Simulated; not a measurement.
Computed with an electronic-structure code on PBE0-D4/def2-TZVP structures; ΔE is electronic, products minus reactants. CCSD(T)/CBS adds triple-zeta CCSD(T) − MP2 to the extrapolated MP2 energy (def2 sets, frozen cores). This one scheme is used for every species. Functionals use def2-TZVPP. B3LYP here is the variant with VWN-RPA as its local correlation; programs differ in this. One conformer a species, not always the lowest.

Consider the hydrogenolysis of the Si–N bond: `CN[SiH](N)N` + H₂ → `N[SiH2]N` + CH₃NH₂.

| level | ΔE (kJ/mol) | difference from CCSD(T)/CBS |
| --- | --- | --- |
| PBE-D4 | 50.2 | -2.3 |
| r2SCAN-D4 | 54.5 | 2.0 |
| PBE0-D4 | 48.9 | -3.6 |
| B3LYP-D4 | 52.3 | -0.2 |
| ωB97X-V | 49.1 | -3.4 |
| ωB97M-V | 52.8 | 0.3 |
| B2PLYP | 45.9 | -6.6 |
| PBE | 41.1 | -11.4 |
| r2SCAN | 51.8 | -0.7 |
| PBE0 | 40.9 | -11.6 |
| B3LYP | 38.0 | -14.5 |
| HF/def2-TZVPP | 29.0 | -23.5 |
| MP2/def2-TZVPP | 58.3 | 5.8 |
| SCS-MP2/def2-TZVPP | 51.0 | -1.5 |
| CCSD/def2-TZVPP | 46.7 | -5.8 |
| CCSD(T)/def2-TZVPP | 51.2 | -1.3 |
| HF/def2-QZVPP | 29.0 | -23.5 |
| MP2/def2-QZVPP | 59.0 | 6.5 |
| SCS-MP2/def2-QZVPP | 51.7 | -0.8 |
| HF/CBS(def2) | 29.0 | -23.5 |
| MP2/CBS(def2) | 59.5 | 7.0 |
| CCSD/CBS(def2) | 47.9 | -4.6 |
| CCSD(T)/CBS | 52.5 | 0 |

Largest T1 diagnostic among the species: 0.010.

The D4 term adds +14.3 kJ/mol with B3LYP and +8.0 kJ/mol with PBE0; it sums over pairs of atoms, weighted by their polarisabilities, and B3LYP, whose exchange is more repulsive, gets the larger term. In def2-TZVPP, CCSD(T) changes the Hartree–Fock value by +22.3 kJ/mol (the triples alone add +4.6 kJ/mol) and MP2 changes it by +29.3 kJ/mol.

CCSD(T)/CBS has its own doubt, a few kJ/mol and more with outer-core shells, so smaller differences from it don't rank the levels.

Wall-clock times of runs on species here (2 to 14 atoms): PBE-D4/def2-TZVPP single point (4 runs), 0.1 to 3 s each on 2 to 4 threads; B97M-V/def2-TZVPP single point (3 runs), 0.15 to 7 s each on 2 threads; CCSD(T)/def2-QZVPP single point (2 runs), 0.15 to 12 s each on 2 threads, plus one NVIDIA H100 GPU for one of the runs; PBE0-D4/def2-TZVP vibrational analysis (3 runs), 0.15 to 53 s each on 2 threads. They ran on AMD EPYC 7R13 or Arm Neoverse V1 (where recorded). Some hosts and some GPUs were shared, and the program was a development build.
